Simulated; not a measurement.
Input (CAM-B3LYP/def2-TZVPD):

Input:
```yaml
crystal:
  periodic: [false, false, false]
  atoms:
    - {symbol: V, position_ang: [0.00000000, 0.00000000, 0.00000000]}
basis:
  gaussian:
    orbitals: def2-TZVPD
hamiltonian:
  xc: {name: CAM-B3LYP}
total_charge: -1
magnetization: {spin_polarized: true, initial_magnetization: 4}
scf: {lower_state_search: full}
```

Output:

```
Functional definition: CAM-B3LYP
integrals: 0.01 GiB planned
291 factors; integrals over basis functions are off by at most 1.1e-4 eV
integrals: 0.04 GiB planned
88 factors; integrals over basis functions are off by at most 7.8e-5 eV
mean field: 0.14 GiB planned
mean field evaluation 1: about -25685.4201 eV, gradient 1.0e1 eV
mean field evaluation 2: about -25685.4220 eV, gradient 1.0e1 eV
mean field evaluation 4: about -25686.1630 eV, gradient 3.0e0 eV
mean field evaluation 8: about -25686.2139 eV, gradient 1.2e-1 eV
mean field evaluation 16: about -25686.2141 eV, gradient 2.1e-5 eV
mean field evaluation 32: about -25686.2236 eV, gradient 7.5e-6 eV
mean field evaluation 64: about -25686.2196 eV, gradient 5.2e-2 eV
mean field evaluation 96: about -25686.2236 eV, gradient 4.9e-3 eV
mean field evaluation 128: about -25686.2140 eV, gradient 5.0e-2 eV
mean field evaluation 160: about -25685.3804 eV, gradient 1.0e-3 eV
mean field evaluation 192: about -25625.8024 eV, gradient 1.3e2 eV
mean field -25686.22362062 eV, -943.9513073099 hartree, gradient 2.2e-6 eV, S^2 6.010254; 14 other end points of the search recorded, 0 dependent functions left out
reference -25686.22368454 eV, -943.9513096592 hartree; 14, 10 occupied and 34, 38 virtual orbitals, 291 factors
Total energy: -25686.22368454 eV, -943.9513096592 hartree
```
